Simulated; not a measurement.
## Nudged elastic band run: CH6AsO, charge +1

The input (input.yaml):

```yaml
crystal:
  periodic: [false, false, false]
  atoms:
    - { symbol: C, position_ang: [-0.440385, 0.892929, -0.783501] }
    - { symbol: O, position_ang: [0.543945, 0.021824, -0.113177] }
    - { symbol: As, position_ang: [0.012212, -0.922191, 1.591994] }
    - { symbol: H, position_ang: [0.014541, 1.207733, -1.740858] }
    - { symbol: H, position_ang: [-1.327735, 0.265181, -0.97892] }
    - { symbol: H, position_ang: [-0.691632, 1.761358, -0.144723] }
    - { symbol: H, position_ang: [1.407695, 0.484953, -0.020194] }
    - { symbol: H, position_ang: [-0.795555, -1.918144, 0.736756] }
    - { symbol: H, position_ang: [1.276904, -1.793633, 1.452613] }
total_charge: 1
basis:
  gaussian: { orbitals: def2-SVP }
hamiltonian:
  xc: pbe
  dispersion: d4
neb:
  order_check: false
  images: 7
  f_tol: 0.05
  max_iterations: 60
  initial_path: idpp
  final_atoms:
    - { symbol: C, position_ang: [-0.45835245, 0.8291523, -0.80184393] }
    - { symbol: O, position_ang: [0.51631591, -0.1441592, -0.27342691] }
    - { symbol: As, position_ang: [0.44012918, -0.65430874, 1.68092317] }
    - { symbol: H, position_ang: [-0.34856379, 1.8069036, -0.29429524] }
    - { symbol: H, position_ang: [-0.26731544, 0.91107039, -1.8878125] }
    - { symbol: H, position_ang: [-1.45700806, 0.39154007, -0.62745121] }
    - { symbol: H, position_ang: [1.4295129, 0.10856932, -0.54049424] }
    - { symbol: H, position_ang: [-0.95778088, -1.25026919, 1.42636878] }
    - { symbol: H, position_ang: [1.10305264, -1.99848854, 1.31802209] }
```

Command:

```bash
$ dft run input.yaml --threads 1 --pin off --max-ram 2048MiB --backend cpu --events-out ev --progress --plain --runs-dir out
```

Output, in part (warnings, iteration lines, the closing report on the highest movable image, with atoms numbered from 0; the dipole of an ion depends on the origin):

```
NEB end point (image 0): max|allowed force component| = 9.842e-3 eV/Å (the criterion of neb.relax_end_points is 1.000e-2)
NEB end point (image 8): max|allowed force component| = 1.522e-2 eV/Å (the criterion of neb.relax_end_points is 1.000e-2)
NEB iter   1: max|band force component| = 9.966e-1 eV/Å  barrier→ = 0.1117 eV  barrier← = 0.1125 eV  Δτ_max = 0.0780 Å  (237 SCF iters)
NEB iter   2: max|band force component| = 2.812e-1 eV/Å  barrier→ = 0.0636 eV  barrier← = 0.0644 eV  CI = image 4  Δτ_max = 0.0392 Å  (191 SCF iters)
NEB iter   3: max|band force component| = 2.261e-1 eV/Å  barrier→ = 0.0584 eV  barrier← = 0.0592 eV  CI = image 4  Δτ_max = 0.0226 Å  (192 SCF iters)
NEB iter   4: max|band force component| = 6.329e-2 eV/Å  barrier→ = 0.0564 eV  barrier← = 0.0572 eV  CI = image 4  Δτ_max = 0.0314 Å  (195 SCF iters)
NEB iter   5: max|band force component| = 6.565e-2 eV/Å  barrier→ = 0.0559 eV  barrier← = 0.0567 eV  CI = image 4  Δτ_max = 0.0157 Å  (195 SCF iters)
NEB iter   6: max|band force component| = 3.399e-2 eV/Å  barrier→ = 0.0557 eV  barrier← = 0.0565 eV  CI = image 4  Δτ_max = 0.0000 Å  (386 SCF iters)
Total energy: -63992.16591293 eV, -2351.6687218523 hartree
Atom 0 at    -0.498247     0.618692    -0.984707 Å, force     0.020171    -0.020663     0.011194 eV/Å
Atom 1 at     0.513504    -0.111994    -0.187715 Å, force    -0.019955     0.019343    -0.020575 eV/Å
Atom 2 at     0.338938    -0.270840     1.808149 Å, force    -0.007760     0.001033     0.004858 eV/Å
Atom 3 at     0.014464     1.395122    -1.580047 Å, force    -0.001207     0.002958    -0.000031 eV/Å
Atom 4 at    -0.999607    -0.123646    -1.631882 Å, force    -0.004787     0.004000    -0.002913 eV/Å
Atom 5 at    -1.216311     1.088580    -0.288260 Å, force     0.001645     0.002055     0.002928 eV/Å
Atom 6 at     1.426220     0.084191    -0.491616 Å, force     0.005173    -0.007568     0.002506 eV/Å
Atom 7 at    -0.872840    -1.198835     1.591033 Å, force     0.002668    -0.003194     0.001436 eV/Å
Atom 8 at     1.293869    -1.481259     1.765035 Å, force     0.004050     0.002036     0.000598 eV/Å
Dipole moment:     0.107500     0.122727    -0.570829 e Å
```

The forces met the threshold. A vibrational analysis at the climbing image gives one clearly imaginary mode, 164i cm⁻¹: a first-order saddle point.

Final band (atoms are numbered from 1 in the order of the input):

| image | path coordinate (Å) | energy (kcal/mol) | dihedral H4–C1–O2–As3 (°) |
| --- | --- | --- | --- |
| 0 | 0.00 | 0.0 | -174 |
| 1 | 0.43 | 0.1 | 173 |
| 2 | 0.85 | 0.5 | 158 |
| 3 | 1.28 | 1.0 | 141 |
| 4 | 1.70 | 1.3 | 125 |
| 5 | 2.14 | 1.0 | 108 |
| 6 | 2.58 | 0.5 | 90 |
| 7 | 3.02 | 0.1 | 74 |
| 8 | 3.45 | 0.0 | 62 |

Run time: 120 s on 1 thread of Arm Neoverse V1 (shared host), peak memory 0.12 GiB.
